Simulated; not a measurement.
Reactions of `C[Se][BH][GeH3]`.

Calculated with an electronic-structure code (gas phase, PBE0-D4/def2-TZVP geometries, no zero-point term in ΔE). CCSD(T)/CBS adds triple-zeta CCSD(T) − MP2 to the extrapolated MP2 energy (def2 sets, frozen cores). This one scheme is used for every species. Functionals use def2-TZVPP. def2 core potentials past Kr. For Ge, Se, Te outer-core shells are correlated without core-valence functions, which leaves a few kJ/mol of doubt a bond. Scalar relativity is left out up to krypton. One conformer a species, not always the lowest.

```json
{"reaction": "`C[Se][BH][GeH3]` + NH₃ → `N[BH][GeH3]` + `C[SeH]`", "B2PLYP (eV)": "-0.48", "PBE0-D4 (eV)": "-0.40", "CCSD/CBS(def2) (eV)": "-0.39", "MP2/CBS(def2) (eV)": "-0.30"}
{"reaction": "`C[Se][BH][GeH3]` + `O[SiH2][SiH3]` → `[SiH3][SiH2][O][GeH3]` + `B[Se]C`", "B2PLYP (eV)": "-0.43", "PBE0-D4 (eV)": "-0.27", "CCSD/CBS(def2) (eV)": "-0.36", "MP2/CBS(def2) (eV)": "-0.36"}
{"reaction": "`C[Se][BH][GeH3]` + `C=C([SiH3])[TeH]` → `C[Se]B[SiH3]` + `C=[C]([GeH3])[TeH]`", "B2PLYP (eV)": "0.21", "PBE0-D4 (eV)": "0.22", "CCSD/CBS(def2) (eV)": "0.24", "MP2/CBS(def2) (eV)": "0.25"}
{"reaction": "`C[Se][BH][GeH3]` + CH₃NH₂ → `CN[BH][GeH3]` + `C[SeH]`", "B2PLYP (eV)": "-0.57", "PBE0-D4 (eV)": "-0.51", "CCSD/CBS(def2) (eV)": "-0.51", "MP2/CBS(def2) (eV)": "-0.45"}
{"reaction": "`C[Se][BH][GeH3]` + `C[SiH2]C(O)F` → `C[SiH2][BH][GeH3]` + `C[Se]C(O)F`", "B2PLYP (eV)": "1.52", "PBE0-D4 (eV)": "1.47", "CCSD/CBS(def2) (eV)": "1.50", "MP2/CBS(def2) (eV)": "1.61"}
{"reaction": "`C[Se][BH][GeH3]` + `N=CC=O` → `O=C[BH][GeH3]` + `C[Se]C=N`", "B2PLYP (eV)": "1.23", "PBE0-D4 (eV)": "1.26", "CCSD/CBS(def2) (eV)": "1.35", "MP2/CBS(def2) (eV)": "1.34"}
{"reaction": "`C[Se][BH][GeH3]` + SiH₄ → `C[Se]B[SiH3]` + GeH₄", "B2PLYP (eV)": "0.08", "PBE0-D4 (eV)": "0.06", "CCSD/CBS(def2) (eV)": "0.12", "MP2/CBS(def2) (eV)": "0.15"}
{"reaction": "`C[Se][BH][GeH3]` + `CB1O[SiH2]1` → `CB1O[SiH]1[GeH3]` + `B[Se]C`", "B2PLYP (eV)": "-0.22", "PBE0-D4 (eV)": "-0.23", "CCSD/CBS(def2) (eV)": "-0.17", "MP2/CBS(def2) (eV)": "-0.16"}
{"reaction": "`C[Se][BH][GeH3]` → `B[Se]C` + `[GeH2]`", "B2PLYP (eV)": "1.64", "PBE0-D4 (eV)": "1.88", "CCSD/CBS(def2) (eV)": "1.73", "MP2/CBS(def2) (eV)": "1.95"}
{"reaction": "`C[Se][BH][GeH3]` + `O=C[SeH]` → `O=C[Se][GeH3]` + `B[Se]C`", "B2PLYP (eV)": "-0.71", "PBE0-D4 (eV)": "-0.65", "CCSD/CBS(def2) (eV)": "-0.67", "MP2/CBS(def2) (eV)": "-0.73"}
```

(1) Give the CCSD(T)/CBS values in the same order. (Estimate.)

Largest T1 diagnostic: 0.018, for `O=C[BH][GeH3]`.

## Answers

(1) Computed: -0.35, -0.33, 0.24, -0.49, 1.53, 1.35, 0.12, -0.17, 1.81, -0.66 eV.

Wall-clock times of runs on species here (3 to 13 atoms): PBE0-D4/def2-TZVPP single point (25 runs), 0.45 to 6.5 s each on 2 to 4 threads; PBE0-D4/def2-TZVP relaxation (25 runs), 2 s to 2.6 min each on 2 to 4 threads; CCSD(T)/def2-TZVPP single point (25 runs), 1 s to 5.4 min each on 2 to 4 threads, plus one NVIDIA H100 GPU for 2 of the runs; PBE0-D4/def2-TZVP vibrational analysis (19 runs), 3 s to 3.7 min each on 2 to 4 threads. They ran on various AMD EPYC, Arm Neoverse and Intel Xeon processors (where recorded). Some hosts and some GPUs were shared, so the times are rough. The program was a development build.
